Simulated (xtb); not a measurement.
C$_{5}$H$_{9}$O$_{3}$, charge -1, singlet, at a GFN2-xTB geometry (a state made from the parent by changing its charge). Base run: GFN2-xTB in xtb 6.7.1.

Geometry (Å):
```xyz
17

C      2.7643     0.0203     0.8695
C      1.6194    -0.1242    -0.1270
O      1.7484    -0.6911    -1.1953
O      0.5308     0.4503     0.3396
C     -0.7314     0.2523    -0.3077
C     -1.4660     1.5760    -0.3925
C     -1.6229    -0.7812     0.5271
O     -2.8264    -0.9002     0.0596
H      3.7142    -0.0007     0.3421
H      2.6556     0.9451     1.4289
H      2.7274    -0.8163     1.5651
H     -0.5653    -0.1672    -1.3045
H     -1.4139     2.0833     0.5693
H     -1.0629     2.2280    -1.1684
H     -2.5037     1.3252    -0.6065
H     -0.9985    -1.7344     0.5268
H     -1.5558    -0.3948     1.5992
```
Charge -1, spin multiplicity 1.
All else is at xtb's defaults.
Base energy -27.68147 Eh.

Each row names what was changed in the base input (with any setting that the change needs).

```tsv
change	ΔE vs base (kJ/mol)	HOMO-LUMO gap (eV)	SCF cycles
base	0.00	1.20	12
acc = 0.0001	0.00	1.20	19
etemp = 1000	-0.03	1.21	12
etemp = 10	0.00	1.20	12
etemp = 10000	…	…	11
alpb = ch2cl2	…	…	11
acc = 1000	0.00	1.20	7
etemp = 5000	-24.94	2.28	12
```

### Question
Complete the blanks.

### Answer

- etemp = 10000, ΔE vs base (kJ/mol): -99.6
- etemp = 10000, HOMO-LUMO gap (eV): 3.45
- alpb = ch2cl2, ΔE vs base (kJ/mol): -249.0
- alpb = ch2cl2, HOMO-LUMO gap (eV): 1.91

ALPB and GBSA are two models with their own fitted parameters for each solvent, which aren't always the measured dielectric constant.
